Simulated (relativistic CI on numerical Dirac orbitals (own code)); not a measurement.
**Electric-dipole transitions in Fl90+**

Method of calculation: Dirac-Coulomb-Breit CI, KLI orbitals optimised for each configuration, model QED (radiative potential, 1s self-energy scaled to tabulated hydrogen-like ionisation energies up to Z = 110 and extrapolated), unscaled Slater integrals (own radial code, finite nucleus).

Configuration list (outside the closed core [Ne]): 3s²3p⁶3d⁶, 3s²3p⁵3d⁷, 3s²3p⁴3d⁸, 3s3p⁶3d⁷, 3p⁶3d⁸, 3s²3p⁶3d⁵4s, 3s3p⁵3d⁸, 3s²3p⁶3d⁵4p, 3s²3p⁶3d⁵4d, 3s²3p⁴3d⁷4s, 3s²3p⁵3d⁶4s, 3s²3p⁶3d⁵4f, 3s²3p⁶3d⁴4s², 3s²3p⁶3d⁵5s, 3s²3p⁵3d⁵4s², 3s3p⁶3d⁶4s. Levels of other configurations are missing.

```tsv
λ vac (nm)	Lower	Upper	A (s⁻¹)	E lower (Ry)	E upper (Ry)
0.32721	3s²3p⁶3d⁶ ³H4 [18]	3s²3p⁵3d⁷ ³F°4 [178]	9.58e+13	77.988	356.487
0.32766	3s²3p⁶3d⁶ ¹I6 [21]	3s²3p⁵3d⁷ ³G°5 [179]	2.01e+14	78.558	356.670
0.32770	3s²3p⁶3d⁶ ³H5 [19]	3s²3p⁵3d⁷ ³F°4 [178]	1.38e+14	78.405	356.487
0.32871	3s²3p⁶3d⁶ ¹G4 [23]	3s²3p⁵3d⁷ ³D°3 [180]	1.58e+14	79.736	356.962
0.32977	3s²3p⁶3d⁶ ³D3 [10]	3s²3p⁵3d⁷ ³D°2 [154]	1.40e+14	40.546	316.880
0.32983	3s²3p⁶3d⁶ ³H6 [6]	3s²3p⁵3d⁷ ³G°5 [152]	1.96e+14	39.006	315.288
0.33004	3s²3p⁶3d⁶ ³G5 [7]	3s²3p⁵3d⁷ ³G°5 [152]	8.98e+13	39.182	315.288
0.33043	3s²3p⁶3d⁶ ⁵D4 [4]	3s²3p⁵3d⁷ ³F°4 [151]	9.88e+13	38.383	314.164
0.33047	3s²3p⁶3d⁶ ¹G4 [12]	3s²3p⁵3d⁷ ³F°3 [156]	1.88e+14	42.404	318.150
0.33059	3s²3p⁶3d⁶ ⁵D3 [5]	3s²3p⁵3d⁷ ³F°4 [151]	8.31e+13	38.512	314.164
0.33139	3s²3p⁶3d⁶ ³G5 [7]	3s²3p⁵3d⁷ ³F°4 [151]	7.87e+13	39.182	314.164
0.33259	3s²3p⁶3d⁶ ¹I6 [21]	3s²3p⁵3d⁷ ³I°6 [174]	1.14e+14	78.558	352.551
0.34452	3s²3p⁵3d⁷ ⁵G°6 [26]	3s3p⁶3d⁷ ⁵F5 [161]	2.13e+14	81.202	345.703
0.34457	3s²3p⁵3d⁷ ³F°4 [34]	3s3p⁶3d⁷ ³D3 [164]	2.10e+14	84.945	349.407
0.34628	3s²3p⁵3d⁷ ³G°5 [29]	3s3p⁶3d⁷ ⁵F5 [161]	1.02e+14	82.541	345.703
1.0173	3s²3p⁶3d⁶ ³P2 [2]	3s²3p⁵3d⁷ ³P°1 [41]	1.01e+13	1.219	90.798
1.0262	3s²3p⁶3d⁶ ³F4 [1]	3s²3p⁵3d⁷ ³D°3 [39]	1.48e+13	0.000	88.803
1.0273	3s²3p⁶3d⁶ ⁵D4 [4]	3s²3p⁵3d⁷ ³G°3 [65]	8.72e+12	38.383	127.088
1.0283	3s²3p⁶3d⁶ ³H6 [6]	3s²3p⁵3d⁷ ³G°5 [69]	1.33e+13	39.006	127.629
1.0289	3s²3p⁶3d⁶ ³G5 [7]	3s²3p⁵3d⁷ ³F°4 [70]	1.29e+13	39.182	127.748
1.0435	3s²3p⁶3d⁶ ¹I6 [21]	3s²3p⁵3d⁷ ¹H°5 [95]	1.23e+13	78.558	165.886
1.0451	3s²3p⁶3d⁶ ¹G4 [12]	3s²3p⁵3d⁷ ³F°3 [77]	9.72e+12	42.404	129.598
1.0457	3s²3p⁶3d⁶ ³H5 [19]	3s²3p⁵3d⁷ ³G°4 [93]	1.01e+13	78.405	165.552
1.0465	3s²3p⁶3d⁶ ³F4 [1]	3s²3p⁵3d⁷ ³F°4 [36]	1.21e+13	0.000	87.078
1.0637	3s²3p⁶3d⁶ ⁵D3 [5]	3s²3p⁵3d⁷ ³D°3 [57]	7.19e+12	38.512	124.184
1.0674	3s²3p⁶3d⁶ ³H6 [6]	3s²3p⁵3d⁷ ³H°6 [60]	7.38e+12	39.006	124.376
1.0687	3s²3p⁶3d⁶ ⁵D4 [4]	3s²3p⁵3d⁷ ³F°4 [55]	4.79e+12	38.383	123.653
1.0691	3s²3p⁶3d⁶ ³P2 [2]	3s²3p⁵3d⁷ ³P°2 [35]	6.48e+12	1.219	86.456
1.0776	3s²3p⁶3d⁶ ³G5 [7]	3s²3p⁵3d⁷ ³H°5 [56]	4.21e+12	39.182	123.746
1.1040	3s²3p⁶3d⁶ ³F4 [1]	3s²3p⁵3d⁷ ³G°5 [29]	2.19e+12	0.000	82.541
```

Terms are leading LS components. Brackets give the number of a level in order of energy, since labels repeat. The list gives strong lines, with weight on those to low levels, without lines whose two gauges differ by over a factor of 2.5, among the lowest 200 of 2758 levels, so that lines to higher ones, which can be the strongest, are missing. Levels whose partners in the same complex of configurations lie outside the list can be far off, and so can their lines. Rates are taken at the computed energies, electric ones in the length gauge.

At this charge energies of transitions that change n are usually good to better than 1 %, and those within a shell (Δn = 0) to a few per cent.

LS names give the leading component of a level, which can be under half, so a name can repeat, a term be missing and a line seem to break the LS rules.

The calculation behind this took 1.9 s of wall time on one thread (processor not recorded).
